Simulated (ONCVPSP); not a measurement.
# Configuration tests for Zn (ONCV)

ONCVPSP 4.0.1 input, shortened (lines: element, Z, core and valence counts, functional; n l f; lmax; l rc ep ncon nbas qcut; lloc lpopt rc5 dvloc0; l nproj debl; icmod fcfact rcfact), PBE, scalar-relativistic:

```
  Zn 30.00    3    5        4      upf
    1    0    2.00
    2    0    2.00
    2    1    6.00
    3    0    2.00
    3    1    6.00
    3    2   10.00
    4    0    1.50
    4    1    0.50
    2
    0    0.90    0.00    4    8   10.70
    1    1.20    0.00    3    7   10.50
    2    1.45    0.00    4    9   12.30
    4    2    0.70    4.00
    0    2    3.60
    1    2    3.50
    2    2    2.80
    1    0.40    0.00
```

Energies are relative to the spin-unpolarised reference configuration 3s2 3p6 3d10 4s1.5 4p0.5; without spin polarisation the order of configurations can differ from experiment. Not all tests gave a result: 1 of 4 tests not solved or not reliable.

| valence configuration | charge | ΔE all-electron (eV) | error AE − PS (meV) |
| --- | --- | --- | --- |
| 3s2 3p6 3d10 4s2 4p0 | 0 | -2.487 | +0.3 |
| 3s2 3p6 3d10 4s1 4p0 | +1 | 7.402 | +0.5 |
| 3s2 3p6 3d10 4s1.5 4p0 | +0.5 | 1.454 | 0.0 |

The ONCVPSP run behind this needed 4.3 s on one thread (processor not recorded).
